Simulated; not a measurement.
A set of 12 reactions (ligand exchange), with CCSD(T)/CBS values in kJ/mol:

| reaction | ΔE |
| --- | --- |
| `[Cl][Ga]([Cl])[Br]` + NH₃ → `[NH2][Ga]([Cl])[Br]` + HCl | 61.2 |
| `C[N](C)[In]([OH])[Cl]` + `O[SiH3]` → `C[N](C)[In]([OH])[O][SiH3]` + HCl | 71.5 |
| `CC[N]([GeH3])[SiH2]Cl` + `F[Si](S)(Cl)Cl` → `F[Si](Cl)(Cl)S[SiH2]Cl` + `CC[NH][GeH3]` | 13.8 |
| `BCC1CO1` + `BS` → `BSB` + `CC1CO1` | -68.8 |
| `FC(F)(F)C1=CC(C(F)(F)F)=[O+][Al-]([F])([Cl])[O]1` + H–F → `FC(F)(F)C1=CC(C(F)(F)F)=[O+][Al-]([F])([F])[O]1` + HCl | -22.9 |
| `[BH2][SnH2][OH]` + `O[SiH3]` → `[OH][SnH2][O][SiH3]` + BH₃ | -59.8 |
| `C[SiH](N)S` + H₂Se → `C[SiH](N)[SeH]` + H₂S | -4.6 |
| `CC[N]([GeH3])[SiH2]Cl` + `OC(O)F` → `OC(F)[O][GeH3]` + `CCN[SiH2]Cl` | -21.5 |
| `C=CC([SiH3])=S` + `CB1CN1` → `CB1CN1[SiH3]` + `C=CC=S` | -90.2 |
| `N=[C](O)[GeH2][OH]` + `N[SiH](O)Cl` → `[OH][GeH2][NH][SiH](O)Cl` + `N=CO` | -57.8 |
| `[BH2][SnH2][OH]` + `OB1CO1` → `BOB1CO1` + `[OH][SnH3]` | -126.9 |
| `[CH3][Al]([CH3])[S]B(O)O` + H₂Te → `[CH3][Al]([CH3])[TeH]` + `OB(O)S` | -11.1 |

Computed with an electronic-structure code on PBE0-D4/def2-TZVP structures; ΔE is electronic, products minus reactants. CCSD(T)/CBS is the MP2 limit (def2-TZVPP, def2-QZVPP) plus CCSD(T) − MP2 in def2-TZVPP, frozen cores. This one scheme is used for every species. DFT in def2-TZVPP. def2 core potentials past Kr. For Br, Ga, Ge, In, Se, Sn, Te outer-core shells are correlated without core-valence functions, which leaves a few kJ/mol of doubt a bond. Scalar relativity is left out up to krypton. One conformer a species, not always the lowest.

Question: Give the mean, mean absolute and largest difference (level minus CCSD(T)/CBS, kJ/mol) for: PBE-D4, ωB97X-V, ωB97M-V, B2PLYP, PBE, PBE0, MP2/def2-TZVPP, SCS-MP2/def2-TZVPP, CCSD/def2-TZVPP, CCSD(T)/def2-TZVPP, HF/def2-QZVPP, MP2/def2-QZVPP, SCS-MP2/def2-QZVPP, HF/CBS(def2). (An estimate is asked.)

Answer: The calculation gave: 
```csv
level,mean,mean absolute,largest
PBE-D4,4.0,6.4,16.4
ωB97X-V,0.6,3.3,-8.5
ωB97M-V,1.4,4.0,7.2
B2PLYP,-1.2,4.1,-10.7
PBE,3.6,7.8,19.8
PBE0,3.1,6.2,17.2
MP2/def2-TZVPP,-0.3,1.8,-3.2
SCS-MP2/def2-TZVPP,-1.8,2.8,-6.2
CCSD/def2-TZVPP,-0.2,2.8,-5.6
CCSD(T)/def2-TZVPP,0.3,2.0,4.6
HF/def2-QZVPP,-5.5,11.4,-27.2
MP2/def2-QZVPP,-0.8,1.8,-4.1
SCS-MP2/def2-QZVPP,-2.1,2.7,-7.9
HF/CBS(def2),-5.6,11.5,-27.4
```

The largest T1 diagnostic in the set is 0.017, for `C=CC([SiH3])=S` (customary mark 0.02).

CCSD(T)/CBS is a level of theory with its own doubt, and the functionals carry their triple-zeta basis error, so these figures describe this set and don't rank the functionals.

Wall-clock times of runs on species here (2 to 17 atoms): PBE-D4/def2-TZVPP single point (43 runs), 0.2 to 9 s each on 2 to 11 threads, plus one NVIDIA H100 GPU for 8 of the runs; B97M-V/def2-TZVPP single point (32 runs), 0.45 to 25 s each on 2 to 11 threads, plus one NVIDIA H100 GPU for 4 of the runs; MP2/def2-QZVPP single point (32 runs), 3.7 to 47 s each on 2 to 11 threads, plus one NVIDIA H100 GPU for 9 of the runs; PBE0-D4/def2-TZVP vibrational analysis (28 runs), 1.2 s to 3.5 min each on 2 to 4 threads, plus one NVIDIA H100 GPU for 2 of the runs. They ran on various AMD EPYC, Arm Neoverse and Intel Xeon processors (where recorded). Some hosts and some GPUs were shared with other jobs. The program was a development build.
